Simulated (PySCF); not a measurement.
NQR parameters of W(CO)6 ([O+]#[C-]->[W](<-[C-]#[O+])(<-[C-]#[O+])(<-[C-]#[O+])(<-[C-]#[O+])<-[C-]#[O+], C6O6W)

Geometry:
```json
{"atom": "W1", "x (Å)": "0.001", "y (Å)": "0.000", "z (Å)": "0.000"}
{"atom": "C2", "x (Å)": "-0.010", "y (Å)": "-0.003", "z (Å)": "2.010"}
{"atom": "O3", "x (Å)": "-0.018", "y (Å)": "-0.005", "z (Å)": "3.147"}
{"atom": "C4", "x (Å)": "0.010", "y (Å)": "0.004", "z (Å)": "-2.011"}
{"atom": "O5", "x (Å)": "0.016", "y (Å)": "0.008", "z (Å)": "-3.147"}
{"atom": "C6", "x (Å)": "2.011", "y (Å)": "0.008", "z (Å)": "0.006"}
{"atom": "O7", "x (Å)": "3.148", "y (Å)": "0.014", "z (Å)": "0.008"}
{"atom": "C8", "x (Å)": "-2.010", "y (Å)": "-0.009", "z (Å)": "-0.008"}
{"atom": "O9", "x (Å)": "-3.147", "y (Å)": "-0.015", "z (Å)": "-0.012"}
{"atom": "C10", "x (Å)": "-0.010", "y (Å)": "2.010", "z (Å)": "0.003"}
{"atom": "O11", "x (Å)": "-0.017", "y (Å)": "3.147", "z (Å)": "0.006"}
{"atom": "C12", "x (Å)": "0.011", "y (Å)": "-2.010", "z (Å)": "-0.001"}
{"atom": "O13", "x (Å)": "0.016", "y (Å)": "-3.147", "z (Å)": "0.000"}
```

Method: field gradients with picture change at KT2/pcJ-1 (dyall-v2z on W), two-component X2C with spin–orbit coupling (screened-nuclear two-electron part), no solvent, finite nuclei, GFN2-xTB geometry; PySCF 2.14 with density-fitted X2C routines. The geometry comes from tight binding, so the shape of the complex may be an artefact.

Quadrupole moments (barn): 17O -0.02558.

Give Vzz, the asymmetry η and eQq/h.

## Answers


| nucleus | atoms | Vzz (au) | η | eQq/h (MHz) |
| --- | --- | --- | --- | --- |
| 17O | O3/O5/O7/O9/O11/O13 | -0.263 | 0.00 | 1.58 |

The KT2/pcJ-1 W:dyall-v2z NMR shielding run behind this (13 atoms in its input) took 6.6 min (wall time) on 2 threads of Intel Xeon Platinum 8259CL, with a peak memory of 3.5 GiB. The host was shared with other jobs.
